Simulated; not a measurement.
Values are calculated unless marked as measured or tabulated.
Problem. Spin polarisation of the 2p5 shell in F. Start: [He] 2s2 2p(up 2.5, down 2.5); electrons of 2p are moved from spin down to spin up, other shells keep equal spins. Level of theory: scalar-relativistic Kohn-Sham, r2SCAN, spin-polarised, spherical densities, finite nucleus; meta-GGA in the generalised Kohn-Sham scheme; Fermi nuclear charge, rms radius of each element as measured or else 0.836 A^(1/3) + 0.57 fm (a radial shooting solver on a logarithmic mesh with Libxc functionals). Estimate the energy gained and the exchange splitting at a moment of 1 Bohr magnetons.

Solution. At moment 1 the spin-polarisation energy is -0.553 eV and the 2p exchange splitting 2.213 eV, that is 2.213 eV per Bohr magneton; E = -I m^2/4 would give I = 2.211 eV.

Timing: of two timed runs behind this, the shorter needed 0.06 s of wall time and the longer 0.08 s, on one thread (processor not recorded).
